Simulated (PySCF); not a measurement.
CF2 (SMILES F[C]F), singlet, geometry from GFN2-xTB; PySCF with M062X/6-31+G*, IEF-PCM(tetrahydrofuran).

The PySCF input:
```python
from pyscf import gto, scf, dft, solvent

mol = gto.Mole()
mol.atom = '''
    F    -1.034387   -0.205690    0.027185
    C    -0.003952    0.589579    0.034005
    F     1.037022   -0.187362   -0.049854
'''
mol.basis = '6-31+g*'
mol.charge = 0
mol.spin = 0
mol.verbose = 4
mol.build()

mf = dft.RKS(mol)
mf.xc = 'm062x'
mf = mf.PCM()
mf.with_solvent.method = 'IEF-PCM'
mf.with_solvent.eps = 7.4257
mf.with_solvent.vdw_scale = 1.0
mf.kernel()
mf.analyze()
```

Output, abridged:

```
PySCF version 2.14.0

[INPUT] verbose = 4
[INPUT] num. atoms = 3
[INPUT] num. electrons = 24
[INPUT] charge = 0
[INPUT] spin (= nelec alpha-beta = 2S) = 0
[INPUT] symmetry False subgroup None
[INPUT] Mole.unit = angstrom
[INPUT] Symbol           X                Y                Z      unit          X                Y                Z       unit  Magmom
[INPUT]  1 F     -1.034387000000  -0.205690000000   0.027185000000 AA   -1.954708136810  -0.388697766562   0.051372204696 Bohr   0.0
[INPUT]  2 C     -0.003952000000   0.589579000000   0.034005000000 AA   -0.007468197644   1.114142838795   0.064260136866 Bohr   0.0
[INPUT]  3 F      1.037022000000  -0.187362000000  -0.049854000000 AA    1.959687565149  -0.354062866151  -0.094210406214 Bohr   0.0

nuclear repulsion = 64.5843880299052
number of shells = 24
number of NR pGTOs = 93
number of NR cGTOs = 54
basis = 6-31+g*
ecp = {}

******** <class 'pyscf.solvent._attach_solvent.PCMRKS'> ********
method = PCMRKS
initial guess = minao
damping factor = 0
level_shift factor = 0
DIIS = <class 'pyscf.scf.diis.CDIIS'>
diis_start_cycle = 1
diis_space = 8
diis_damp = 0
SCF conv_tol = 1e-09
SCF conv_tol_grad = None
SCF max_cycles = 50
direct_scf = True
direct_scf_tol = 1e-13
XC library pyscf.dft.libxc version 7.1.2
    S. Lehtola, C. Steigemann, M. J. T. Oliveira, and M. A. L. Marques,  SoftwareX 7, 1–5 (2018)
XC functionals = m062x
    Y. Zhao and D. G. Truhlar,  Theor. Chem. Acc. 120, 215 (2008)
    Y. Zhao and D. G. Truhlar,  Theor. Chem. Acc. 120, 215 (2008)
radial grids:
    Treutler-Ahlrichs [JCP 102, 346 (1995); DOI:10.1063/1.469408] (M4) radial grids

becke partition: Becke, JCP 88, 2547 (1988); DOI:10.1063/1.454033
pruning grids: <function nwchem_prune>
grids dens level: 3
symmetrized grids: False
atomic radii adjust function: <function treutler_atomic_radii_adjust>
small_rho_cutoff = 0
******** <class 'pyscf.solvent.pcm.PCM'> (In testing) ********

WARN: PCM is an experimental feature. It is still in testing.
Features and APIs may be changed in the future.

lebedev_order = 29 (302 grids per sphere)
eps = 7.4257
frozen = False
Set gradient conv threshold to 3.16228e-05
Initial guess from minao.
tot grids = 42648
PCM E_diel = -0.000213759670868969
Solvent Energy = -0.000213759670868969
init E= -237.944276321515
  HOMO = -0.270367911635718  LUMO = -0.0458618846498737  gap/eV = 6.10912
PCM E_diel = -0.00791438396520002
Solvent Energy = -0.00791438396520002
cycle= 1 E= -237.563519252071  delta_E= 0.381  |g|= 0.554  |ddm|= 1.71
  HOMO = -0.418451265503324  LUMO = -0.0947501154683104  gap/eV = 8.80836
PCM E_diel = -0.00419988737399486
Solvent Energy = -0.00419988737399486
cycle= 2 E= -237.560744068514  delta_E= 0.00278  |g|= 0.63  |ddm|= 0.689
  HOMO = -0.383925766919623  LUMO = -0.0467514402924145  gap/eV = 9.17498
PCM E_diel = -0.00365864482693287
Solvent Energy = -0.00365864482693287
cycle= 3 E= -237.626958033634  delta_E= -0.0662  |g|= 0.0562  |ddm|= 0.341
  HOMO = -0.372291061737303  LUMO = -0.03244066337809  gap/eV = 9.24780
PCM E_diel = -0.00387939025211597
Solvent Energy = -0.00387939025211597
cycle= 4 E= -237.627526704413  delta_E= -0.000569  |g|= 0.00848  |ddm|= 0.0457
  HOMO = -0.374863779400975  LUMO = -0.0342894000617262  gap/eV = 9.26750
PCM E_diel = -0.00388463349056342
Solvent Energy = -0.00388463349056342
cycle= 5 E= -237.62755420304  delta_E= -2.75e-05  |g|= 0.00164  |ddm|= 0.0183
  HOMO = -0.374466331749558  LUMO = -0.0340092364189251  gap/eV = 9.26431
PCM E_diel = -0.00389563067526677
Solvent Energy = -0.00389563067526677
cycle= 6 E= -237.627555773895  delta_E= -1.57e-06  |g|= 0.000251  |ddm|= 0.00563
  HOMO = -0.374524038263271  LUMO = -0.0340858199124359  gap/eV = 9.26380
PCM E_diel = -0.00389769311169892
Solvent Energy = -0.00389769311169892
cycle= 7 E= -237.627555813188  delta_E= -3.93e-08  |g|= 4e-05  |ddm|= 0.00117
  HOMO = -0.374520306585459  LUMO = -0.0340818050346727  gap/eV = 9.26380
PCM E_diel = -0.00389795310121126
Solvent Energy = -0.00389795310121126
cycle= 8 E= -237.627555813805  delta_E= -6.17e-10  |g|= 2.77e-05  |ddm|= 0.00012
  HOMO = -0.374520362894112  LUMO = -0.0340818919947554  gap/eV = 9.26380
PCM E_diel = -0.00389799093777912
Solvent Energy = -0.00389799093777912
Extra cycle  E= -237.627555813756  delta_E= 4.92e-11  |g|= 3.49e-05  |ddm|= 3.18e-05
converged SCF energy = -237.627555813756
**** SCF Summaries ****
Total Energy =                        -237.627555813755833
Nuclear Repulsion Energy =              64.584388029905170
One-electron Energy =                 -456.477761093088930
Two-electron Energy =                  154.269715240365741
Two-electron Coulomb Energy =          180.395914041586963
DFT Exchange-Correlation Energy =      -26.126198801221232
HOMO-LUMO gap [eV] =                     9.263802647700929
**** MO energy ****
MO #1   energy= -25.3345633785706  occ= 2
MO #2   energy= -25.3345162353051  occ= 2
MO #3   energy= -10.7615744274427  occ= 2
MO #4   energy= -1.48437229221817  occ= 2
MO #5   energy= -1.40736489157509  occ= 2
MO #6   energy= -0.810418764772861 occ= 2
MO #7   energy= -0.695612139768842 occ= 2
MO #8   energy= -0.651197616626105 occ= 2
MO #9   energy= -0.647996405222063 occ= 2
MO #10  energy= -0.568371998153485 occ= 2
MO #11  energy= -0.550762468998016 occ= 2
MO #12  energy= -0.374520362894112 occ= 2
MO #13  energy= -0.0340818919947554 occ= 0
MO #14  energy= 0.0410762259694781 occ= 0
MO #15  energy= 0.053004263048154  occ= 0
MO #16  energy= 0.0724814469596243 occ= 0
MO #17  energy= 0.0750087458986339 occ= 0
MO #18  energy= 0.235023180646899  occ= 0
MO #19  energy= 0.24615324646473   occ= 0
MO #20  energy= 0.261938016195228  occ= 0
 ** Mulliken pop on meta-lowdin orthogonal AOs  **
 ** Mulliken pop  **
 ** Mulliken atomic charges  **
charge of    0F =     -0.18444
charge of    1C =      0.36888
charge of    2F =     -0.18444
Dipole moment(X, Y, Z, Debye):  0.00389, -0.57391, -0.03272
```
